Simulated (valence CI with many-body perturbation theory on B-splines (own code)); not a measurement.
# Which ion has this spectrum?

A relativistic CI+MBPT calculation for an atom or ion with 71 electrons gives these levels (eV):

```
   J  Parity       E     g
 3/2    even    0.00  0.76
 5/2    even   50.20  1.06
 3/2    even   51.98  1.16
 1/2    even   53.97  1.77
 9/2    even   53.98  1.03
 7/2    even   54.11  1.03
 5/2    even   62.42  1.20
 7/2    even  103.49  1.15
 9/2    even  105.50  1.13
 3/2    even  106.77  1.10
 1/2    even  107.83  1.55
 5/2    even  107.88  1.34
11/2    even  108.83  1.09
 7/2    even  111.52  1.08
```

The energies are calculated, and their last digits are not significant.

(1) Which is it?
A. Ts46+
B. Fl43+
C. Lv45+
D. Mc44+

Answers

(1) A. Ts46+, ground level (5d3/2^3) J=3/2.

Timing: the calculation behind this took 42 s of wall time on one thread of Intel Xeon at 2.3 GHz. The host was shared with other jobs.
